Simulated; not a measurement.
The numbers below are computed, except where a source is named.
Ionisation ladder of terbium, from Tb to Tb21+. Each ion is in the ground configuration listed by NIST, and IE = E(next ion) - E(this ion). Code: a radial shooting solver on a logarithmic mesh with Libxc functionals. Model: Dirac Kohn-Sham, exchange-only PBE, spin-unpolarised, spherical densities, finite nucleus; open shells fill j = l - 1/2 first; Fermi nuclear charge, rms radius 5.06 fm.

[
 {"species": "Tb", "configuration": "[Xe] 4f9 6s2", "E (hartree)": "-11714.3115", "IE, Delta-SCF (eV)": "5.610", "-e(HOMO) (eV)": "1.533", "HOMO": "4f7/2", "<r> HOMO (bohr)": "0.933", "IE, NIST (eV)": "5.864", "kind": "exp.", "error (eV)": "-0.254"},
 {"species": "Tb+", "configuration": "[Xe] 4f9 6s1", "E (hartree)": "-11714.1054", "IE, Delta-SCF (eV)": "11.174", "-e(HOMO) (eV)": "7.756", "HOMO": "4f7/2", "<r> HOMO (bohr)": "0.922", "IE, NIST (eV)": "11.51", "kind": "semi-emp.", "error (eV)": "-0.339"},
 {"species": "Tb2+", "configuration": "[Xe] 4f9", "E (hartree)": "-11713.6947", "IE, Delta-SCF (eV)": "23.427", "-e(HOMO) (eV)": "15.134", "HOMO": "4f7/2", "<r> HOMO (bohr)": "0.911", "IE, NIST (eV)": "21.82", "kind": "semi-emp.", "error (eV)": "+1.607"},
 {"species": "Tb3+", "configuration": "[Xe] 4f8", "E (hartree)": "-11712.8338", "IE, Delta-SCF (eV)": "42.022", "-e(HOMO) (eV)": "32.261", "HOMO": "4f7/2", "<r> HOMO (bohr)": "0.838", "IE, NIST (eV)": "39.33", "kind": "semi-emp.", "error (eV)": "+2.692"},
 {"species": "Tb4+", "configuration": "[Xe] 4f7", "E (hartree)": "-11711.2895", "IE, Delta-SCF (eV)": "72.530", "-e(HOMO) (eV)": "52.195", "HOMO": "4f7/2", "<r> HOMO (bohr)": "0.788", "IE, NIST (eV)": "-", "kind": "", "error (eV)": "-"},
 {"species": "Tb5+", "configuration": "[Kr] 4d10 4f7 5s2 5p5", "E (hartree)": "-11708.6241", "IE, Delta-SCF (eV)": "98.725", "-e(HOMO) (eV)": "68.509", "HOMO": "4f7/2", "<r> HOMO (bohr)": "0.776", "IE, NIST (eV)": "90", "kind": "theory", "error (eV)": "+8.725"},
 {"species": "Tb6+", "configuration": "[Kr] 4d10 4f8 5s2 5p3", "E (hartree)": "-11704.9960", "IE, Delta-SCF (eV)": "91.462", "-e(HOMO) (eV)": "79.953", "HOMO": "4f7/2", "<r> HOMO (bohr)": "0.790", "IE, NIST (eV)": "108", "kind": "theory", "error (eV)": "-16.538"},
 {"species": "Tb7+", "configuration": "[Kr] 4d10 4f7 5s2 5p3", "E (hartree)": "-11701.6348", "IE, Delta-SCF (eV)": "118.61", "-e(HOMO) (eV)": "103.30", "HOMO": "4f7/2", "<r> HOMO (bohr)": "0.753", "IE, NIST (eV)": "125", "kind": "theory", "error (eV)": "-6.4"},
 {"species": "Tb8+", "configuration": "[Kr] 4d10 4f7 5s2 5p2", "E (hartree)": "-11697.2760", "IE, Delta-SCF (eV)": "134.63", "-e(HOMO) (eV)": "121.69", "HOMO": "4f7/2", "<r> HOMO (bohr)": "0.743", "IE, NIST (eV)": "143", "kind": "theory", "error (eV)": "-8.4"},
 {"species": "Tb9+", "configuration": "[Kr] 4d10 4f6 5s2 5p2", "E (hartree)": "-11692.3285", "IE, Delta-SCF (eV)": "161.74", "-e(HOMO) (eV)": "148.90", "HOMO": "4f5/2", "<r> HOMO (bohr)": "0.708", "IE, NIST (eV)": "168", "kind": "theory", "error (eV)": "-6.3"},
 {"species": "Tb10+", "configuration": "[Kr] 4d10 4f6 5s2 5p1", "E (hartree)": "-11686.3847", "IE, Delta-SCF (eV)": "179.66", "-e(HOMO) (eV)": "169.38", "HOMO": "4f5/2", "<r> HOMO (bohr)": "0.699", "IE, NIST (eV)": "186", "kind": "theory", "error (eV)": "-6.3"},
 {"species": "Tb11+", "configuration": "[Kr] 4d10 4f6 5s2", "E (hartree)": "-11679.7823", "IE, Delta-SCF (eV)": "205.15", "-e(HOMO) (eV)": "190.44", "HOMO": "4f5/2", "<r> HOMO (bohr)": "0.691", "IE, NIST (eV)": "216", "kind": "theory", "error (eV)": "-10.8"},
 {"species": "Tb12+", "configuration": "[Kr] 4d10 4f5 5s2", "E (hartree)": "-11672.2431", "IE, Delta-SCF (eV)": "235.60", "-e(HOMO) (eV)": "220.12", "HOMO": "4f5/2", "<r> HOMO (bohr)": "0.668", "IE, NIST (eV)": "250", "kind": "theory", "error (eV)": "-14.4"},
 {"species": "Tb13+", "configuration": "[Kr] 4d10 4f4 5s2", "E (hartree)": "-11663.5850", "IE, Delta-SCF (eV)": "276.50", "-e(HOMO) (eV)": "251.32", "HOMO": "4f5/2", "<r> HOMO (bohr)": "0.648", "IE, NIST (eV)": "273", "kind": "theory", "error (eV)": "+3.5"},
 {"species": "Tb14+", "configuration": "[Kr] 4d10 4f5", "E (hartree)": "-11653.4239", "IE, Delta-SCF (eV)": "283.26", "-e(HOMO) (eV)": "267.03", "HOMO": "4f5/2", "<r> HOMO (bohr)": "0.653", "IE, NIST (eV)": "294", "kind": "theory", "error (eV)": "-10.7"},
 {"species": "Tb15+", "configuration": "[Kr] 4d10 4f4", "E (hartree)": "-11643.0142", "IE, Delta-SCF (eV)": "316.64", "-e(HOMO) (eV)": "299.72", "HOMO": "4f5/2", "<r> HOMO (bohr)": "0.635", "IE, NIST (eV)": "325", "kind": "theory", "error (eV)": "-8.4"},
 {"species": "Tb16+", "configuration": "[Kr] 4d10 4f3", "E (hartree)": "-11631.3778", "IE, Delta-SCF (eV)": "351.38", "-e(HOMO) (eV)": "333.79", "HOMO": "4f5/2", "<r> HOMO (bohr)": "0.618", "IE, NIST (eV)": "358", "kind": "theory", "error (eV)": "-6.6"},
 {"species": "Tb17+", "configuration": "[Kr] 4d10 4f2", "E (hartree)": "-11618.4647", "IE, Delta-SCF (eV)": "387.43", "-e(HOMO) (eV)": "369.19", "HOMO": "4f5/2", "<r> HOMO (bohr)": "0.602", "IE, NIST (eV)": "393", "kind": "theory", "error (eV)": "-5.6"},
 {"species": "Tb18+", "configuration": "[Kr] 4d10 4f1", "E (hartree)": "-11604.2269", "IE, Delta-SCF (eV)": "424.74", "-e(HOMO) (eV)": "405.88", "HOMO": "4f5/2", "<r> HOMO (bohr)": "0.588", "IE, NIST (eV)": "427", "kind": "theory", "error (eV)": "-1.9"},
 {"species": "Tb19+", "configuration": "[Kr] 4d10", "E (hartree)": "-11588.6180", "IE, Delta-SCF (eV)": "612.36", "-e(HOMO) (eV)": "593.03", "HOMO": "4d5/2", "<r> HOMO (bohr)": "0.570", "IE, NIST (eV)": "613", "kind": "theory", "error (eV)": "-0.6"},
 {"species": "Tb20+", "configuration": "[Kr] 4d9", "E (hartree)": "-11566.1143", "IE, Delta-SCF (eV)": "651.46", "-e(HOMO) (eV)": "631.80", "HOMO": "4d5/2", "<r> HOMO (bohr)": "0.563", "IE, NIST (eV)": "651", "kind": "theory", "error (eV)": "+0.5"},
 {"species": "Tb21+", "configuration": "[Kr] 4d8", "E (hartree)": "-11542.1736", "IE, Delta-SCF (eV)": "691.21", "-e(HOMO) (eV)": "671.23", "HOMO": "4d5/2", "<r> HOMO (bohr)": "0.557", "IE, NIST (eV)": "690", "kind": "theory", "error (eV)": "+1.2"}
]

Reference values: NIST Atomic Spectra Database (exp. = measured, semi-emp. = semi-empirical, theory = theoretical value adopted there). Errors are taken from the NIST values before rounding. The ionisation energy per charge of the ion left behind rises most, in proportion, at Tb2+ ([Xe] 4f9), from 5.587 to 7.809 eV. Against the entries that are not theoretical the mean signed error is +1.7 % and the largest +7.4 %. Spin polarisation and multiplet splitting are left out, so open shells lie too high by an amount that depends on their filling. Where the value falls from one ion to the next, the NIST configurations are not the lowest of this model.

Beside tabulated values, note that spin-unpolarised runs miss the spin-polarisation part of the exchange energy of open shells. No tabulated value is given for the 4+ ions of Nd, Pm and Eu to Yb, where it belongs to another shell than the one emptied here.

Time and hardware: 23 timed runs behind this took 0.09 to 0.21 s of wall time each (median 0.12 s), on one thread (processor not recorded).
